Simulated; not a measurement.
Reactions of `[SiH3][O][Mg][O][SiH3]`.

Gas-phase electronic energies from the program, PBE0-D4/def2-TZVP geometries. CCSD(T)/CBS adds triple-zeta CCSD(T) − MP2 to the extrapolated MP2 energy (def2 sets, frozen cores). This one scheme is used for every species. Elements past krypton have def2 core potentials. For Ga, Ge, Mg, Sn outer-core shells are correlated without core-valence functions, which leaves a few kJ/mol of doubt a bond. Scalar relativity is left out up to krypton. Each species was taken in one conformer, which may not be the lowest.

```json
{"reaction": "`[SiH3][O][Mg][O][SiH3]` + H₂ → `[MgH][O][SiH3]` + `O[SiH3]`", "MP2/CBS(def2) (eV)": "1.57"}
{"reaction": "`[SiH3][O][Mg][O][SiH3]` + `[CH3][Ga]([CH3])[F]` → `[F][Mg][O][SiH3]` + `[CH3][Ga]([CH3])[O][SiH3]`", "MP2/CBS(def2) (eV)": "-0.06"}
{"reaction": "`[SiH3][O][Mg][O][SiH3]` + `C[SiH](N)O` → `C[SiH](N)O[SiH3]` + `[OH][Mg][O][SiH3]`", "MP2/CBS(def2) (eV)": "0.18"}
{"reaction": "`[SiH3][O][Mg][O][SiH3]` + `S=[CH][GeH3]` → `[SiH3][C](=S)[GeH3]` + `[OH][Mg][O][SiH3]`", "MP2/CBS(def2) (eV)": "1.26"}
{"reaction": "`[SiH3][O][Mg][O][SiH3]` + `[OH][Ga]([F])[F]` → `[F][Ga]([F])[O][SiH3]` + `[OH][Mg][O][SiH3]`", "MP2/CBS(def2) (eV)": "0.29"}
{"reaction": "`[SiH3][O][Mg][O][SiH3]` + NH₃ → `[NH2][Mg][O][SiH3]` + `O[SiH3]`", "MP2/CBS(def2) (eV)": "1.08"}
{"reaction": "`[SiH3][O][Mg][O][SiH3]` + `[SiH3]N[SiH3]` → `[SiH3][O][Mg][N]([SiH3])[SiH3]` + `O[SiH3]`", "MP2/CBS(def2) (eV)": "0.61"}
{"reaction": "`[SiH3][O][Mg][O][SiH3]` + `CB(C)F` → `CB(F)[SiH3]` + `C[O][Mg][O][SiH3]`", "MP2/CBS(def2) (eV)": "2.86"}
{"reaction": "`[SiH3][O][Mg][O][SiH3]` + `B[CH](C)[GeH3]` → `B[CH]([SiH3])[GeH3]` + `C[O][Mg][O][SiH3]`", "MP2/CBS(def2) (eV)": "1.73"}
{"reaction": "`[SiH3][O][Mg][O][SiH3]` + `[CH3][SnH2][CH3]` → `[CH3][SnH2][CH2][SiH3]` + `[OH][Mg][O][SiH3]`", "MP2/CBS(def2) (eV)": "1.20"}
```

Question: Give the CCSD(T)/CBS values in the same order. (An estimate is asked.)

Answer: the program gave: 1.46, -0.04, 0.19, 1.29, 0.30, 1.08, 0.61, 2.73, 1.67, 1.22 eV.

Largest T1 diagnostic: 0.015, for `[OH][Ga]([F])[F]`.

Wall-clock times of runs on species here (2 to 15 atoms): PBE0-D4/def2-TZVP relaxation (25 runs), 0.15 s to 2 min each on 2 to 4 threads, plus one NVIDIA H100 GPU for 4 of the runs; PBE0-D4/def2-TZVP vibrational analysis (20 runs), 0.15 s to 2.8 min each on 2 to 4 threads, plus one NVIDIA H100 GPU for 2 of the runs. They ran on various AMD EPYC, Arm Neoverse and Intel Xeon processors (where recorded). Some hosts and some GPUs were shared with other jobs. The program was a development build.
